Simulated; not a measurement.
Reactions of BFGeH₆OSi (`BO[SiH2][GeH2][F]`).

Computed with an electronic-structure code on PBE0-D4/def2-TZVP structures; ΔE is electronic, products minus reactants. CBS: MP2 limit from def2 TZ/QZ plus the TZ coupled-cluster correction, frozen cores. This one scheme is used for every species, atoms too. Open shells (•) are unrestricted, without spin–orbit coupling. Spin–orbit coupling would lower the free atoms: a little for B, F, O, Si; clearly for Ge. For Ge outer-core shells are correlated without core-valence functions, so the limit isn't a true one: a few kJ/mol of doubt a bond, and 10 to 20 or more in all where bonds break to atoms. Scalar relativity is left out up to krypton. Each species was taken in one conformer, which may not be the lowest.

Order these by ΔE at CCSD(T)/CBS, lowest first. (An estimate is asked.)
A. `BO[SiH2][GeH2][F]` + HCl → `[F][GeH2][SiH2]Cl` + `BO`
B. `BO[SiH2][GeH2][F]` → B• + F• + Ge• + 6 H• + O• + Si•
C. `BO[SiH2][GeH2][F]` + H₂S → `[F][GeH2][SiH2]S` + `BO`
D. `BO[SiH2][GeH2][F]` + `CC[SiH2]C` → `BC[SiH2]CC` + `O[SiH2][GeH2][F]`
E. `BO[SiH2][GeH2][F]` + `[OH][GeH3]` → `[F][GeH2][O][GeH3]` + `BO[SiH3]`
F. `BO[SiH2][GeH2][F]` + H–F → `BO[SiH2]F` + `[F][GeH3]`
G. `BO[SiH2][GeH2][F]` + `[SiH3]S` → `BO[SiH2]S[SiH3]` + `[F][GeH3]`

F (-143.6 kJ/mol), G (-69.6 kJ/mol), E (-53.5 kJ/mol), A (-13.5 kJ/mol), C (+20.4 kJ/mol), D (+112.5 kJ/mol), B (+3723.9 kJ/mol).

Largest T1 diagnostic: 0.014, for B•.

Wall times of runs on species here (2 to 16 atoms): PBE0-D4/def2-TZVP relaxation (17 runs), 0.6 s to 2.6 min each; PBE0-D4/def2-TZVP vibrational analysis (11 runs), 1.2 s to 1.9 min each. They ran on 2 to 4 threads of various AMD EPYC, Arm Neoverse and Intel Xeon processors (where recorded). Some hosts were shared with other jobs. The program was a development build.
